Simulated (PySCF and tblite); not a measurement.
**Conformer ensemble of C4H5F2N, numbered as in [CH3:1][C@@H:2]([F:3])[C@H:4]([F:5])[C:6]#[N:7]**

Geometries GFN2-xTB; weights from PBE0-D3(BJ)/def2-SVP (IEF-PCM, cyclohexane) energies and GFN2-xTB thermal corrections, with symmetry numbers and mirror pairs. Conformers within 2.5 kcal/mol (GFN2-xTB free energy) were kept, 6 at most. GIAO shieldings: KT2/pcSseg-1 (IEF-PCM, cyclohexane). Couplings: B3LYP/6-31G* with pcJ-1 on H, F (gas phase; spin-dipole term only for pairs with B, N, F, Si or P). Couplings are for ¹⁹F, ¹H. H–H couplings come out 0.1 to 0.9 Hz lower than with pcJ-1 on all atoms. Shifts are against TMS (¹H), TMS (¹³C) at the same level. Run with PySCF (density fitting) and tblite.

Torsions listed: F3–C2–C4–F5.

```csv
conformer,shape,symmetry,E(GFN2) kcal/mol,E(DFT) kcal/mol,G(298.15 K) kcal/mol,weight %,dipole D
1,-165°,C1,0.00,0.00,0.00,71.8,3.25
2,-76°,C1,0.75,0.58,0.55,28.2,2.30
```

Weights (%) against temperature:

```
 T (K)     1     2  S(mix) cal/mol/K
   250  75.3  24.7              1.11
298.15  71.8  28.2              1.18
   350  68.9  31.1              1.23
```

Averaged shifts at 298.15 K. ¹H: 5.73 (H4, 1H), 5.33 (H2, 1H), 1.69 (H1, 3H) ppm. ¹³C: 109.9 (C6), 94.3 (C2), 85.2 (C4), 18.8 (C1) ppm.

Averaged couplings (Hz): ³J(H1,F3) 22.6, ²J(H2,F3) 53.1, ³J(F3,H4) 8.6, ³J(H2,F5) 9.9, ²J(H4,F5) 53.1, ²J(H1,H1) -14.8, ³J(H1,H2) 6.4, ³J(H2,H4) 4.5. Computed couplings to fluorine can be off by tens of per cent at such levels.

Coordinates of conformer 1 (Å):

```xyz
12

C    -1.238   -0.608   -0.342
C    -0.340    0.154    0.615
F     0.103   -0.678    1.619
C     0.905    0.756   -0.072
F     0.504    1.835   -0.828
C     1.591   -0.213   -0.911
N     2.126   -0.980   -1.566
H    -2.114   -0.972    0.188
H    -0.704   -1.456   -0.765
H    -1.555    0.054   -1.144
H    -0.883    0.973    1.108
H     1.607    1.133    0.687
```

Shifts are unscaled: against experiment ¹³C can be off by 15 ppm or more and ¹H by 0.8 ppm.

Search and properties took 2.1 min on 1 thread of Arm Neoverse N1, shared host (rough), launched as `OMP_NUM_THREADS=1 python ens_run.py task.json out`.


Conformer gaps in def2-SVP on xTB geometries can be 2 kcal/mol too large for S=O, P=O and other polar bonds.